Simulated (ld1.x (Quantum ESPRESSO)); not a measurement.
tantalum: PAW pseudisation with PBE, fully relativistic reference atom.

The input file (ld1.x (Quantum ESPRESSO) 7.5):

```
&input
   title='Ta', zed=73., rel=2, dft='PBE', iswitch=3,
   config='[Xe] 4f14 5d3 5f-2 6s1.5 6p0.5', rel_dist='average',
   nld=7, rlderiv=4.85, eminld=-2.0, emaxld=5.0, deld=0.02
 /
 &inputp
   pseudotype=3, lpaw=.true., tm=.true., lloc=-1, rcloc=3.60,
   nlcc=.true., rcore=2.05,
   which_augfun='PSQ', rmatch_augfun_nc=.true.,
   file_pseudopw='Ta.UPF', file_wfcaegen='ae.wfc', file_wfcncgen='nc.wfc', file_beta='beta', file_chi='chi', file_wfcusgen='us.wfc'
 /
7
6S  1  0   1.50   0.00  2.05  2.20  0.0
6S  1  0   0.00   1.05  2.05  2.20  0.0
6P  2  1   0.50   0.00  3.55  4.45  0.0
6P  2  1   0.00   3.90  3.55  4.45  0.0
5D  3  2   3.00   0.00  2.50  2.80  0.0
5D  3  2   0.00   1.95  2.50  2.80  0.0
5F  4  3  -2.00  -0.05  2.65  3.60  0.0
 &test
   configts(1)='5d3 6s1.5 6p0.5'
 /
```

Command:

```bash
ld1.x < Ta.in > Ta.out
```

The program printed (shortened: banner, matrices, multipoles, cross overlaps and the repeated all-electron block are left out):

```
[... start of the log left out ...]
      Wfc-us  6P rcutus= 4.413  Estimated cut-off energy=     3.92 Ry
      Wfc-us  6P rcutus= 4.413  Estimated cut-off energy=     7.24 Ry
      Wfc-us  6P rcutus= 4.413  Estimated cut-off energy=     6.82 Ry
      Wfc-us  5D rcutus= 2.814  Estimated cut-off energy=    14.74 Ry
      Wfc-us  5D rcutus= 2.814  Estimated cut-off energy=    14.67 Ry
      Wfc-us  5D rcutus= 2.814  Estimated cut-off energy=    13.25 Ry
      Wfc-us  5D rcutus= 2.814  Estimated cut-off energy=    13.09 Ry
      Wfc-us  5F rcutus= 3.613  Estimated cut-off energy=    10.66 Ry
      Wfc-us  5F rcutus= 3.613  Estimated cut-off energy=    10.66 Ry

     Required augmentation: PSQ   radius:    4.450000
      Problem with multipole  7  2:  7  2 l3=  4      0.0000484
      Problem with multipole  7  2:  8  2 l3=  4     -0.0000382
      Problem with multipole  8  2:  8  2 l3=  4     -0.0000149

     Q pseudized with Bessel functions
     Expected ecutrho=     106.4206 due to l1=  0   l2=  3

     Estimated PAW energy = -639.795290 Ryd

     ------------------- End of pseudopotential generation -------------------

     Computing logarithmic derivative in   4.84676

       Warning: n=1, l=0 expected 0 nodes, found 1
       Setting wfc to zero for this iteration
       (This warning will only be printed once per wavefunction)

 %%%%%%%%%%%%%%%%%%%%%%%%%%%%%%%%%%%%%%%%%%%%%%%%%%%%%%%%%%%%%%%%%%%%%%%%%%%%%%
     Error in routine new_paw_hamiltonian (1):
     negative rho
 %%%%%%%%%%%%%%%%%%%%%%%%%%%%%%%%%%%%%%%%%%%%%%%%%%%%%%%%%%%%%%%%%%%%%%%%%%%%%%

     stopping ...
```

The run stopped because the pseudo-density turned negative during the self-consistent test, most likely because a state had been found with a wrong node count and its wave set to zero before.

The run took about 0.9 s on one core of a shared server CPU.
